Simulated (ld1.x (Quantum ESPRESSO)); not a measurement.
## Lr: what ld1.x (Quantum ESPRESSO) 7.5 does with a changed input

Command:

```bash
ld1.x < Lr.in > Lr.out
```

Input:

```
&input
   title='Lr', zed=103., rel=1, dft='BP', iswitch=3,
   config='[Rn] 5f14 6d1 7s0 7p0',
   nld=3, rlderiv=2.55, eminld=-8.0, emaxld=5.0, deld=0.04
 /
 &inputp
   pseudotype=3, lpaw=.true., tm=.true., lloc=0, rcloc=1.90,
   nlcc=.true., new_core_ps=.true., rcore=1.00,
   which_augfun='BESSEL', rmatch_augfun=1.25,
   file_pseudopw='Lr.UPF', file_wfcaegen='ae.wfc', file_wfcncgen='nc.wfc', file_beta='beta', file_chi='chi', file_wfcusgen='us.wfc'
 /
6
6S  1  0   2.00   0.00  1.50  1.70  0.0
7S  2  0   0.00   0.00  1.50  1.70  0.0
6P  2  1   6.00   0.00  1.90  2.30  0.0
7P  3  1   0.00   0.00  1.90  2.30  0.0
6D  3  2   1.00   0.00  1.95  2.35  0.0
6D  3  2   0.00   0.55  1.95  2.35  0.0
 &test
   configts(1)='6s2 6p6 6d1 7s0 7p0'
 /
```

Output:

```
Program LD1 v.7.5

 %%%%%%%%%%%%%%%%%%%%%%%%%%%%%%%%%%%%%%%%%%%%%%%%%%%%%%%%%%%%%%%%%%%%%%%%%%%%%%
     Error in routine ld1_readin (1):
     only one local channel
 %%%%%%%%%%%%%%%%%%%%%%%%%%%%%%%%%%%%%%%%%%%%%%%%%%%%%%%%%%%%%%%%%%%%%%%%%%%%%%

     stopping ...
```

This input was made by a single change from one that runs to its end. What was changed?

The change: lloc set to 0 without reordering the list of waves. The program refuses the input: "ld1_readin: only one local channel".
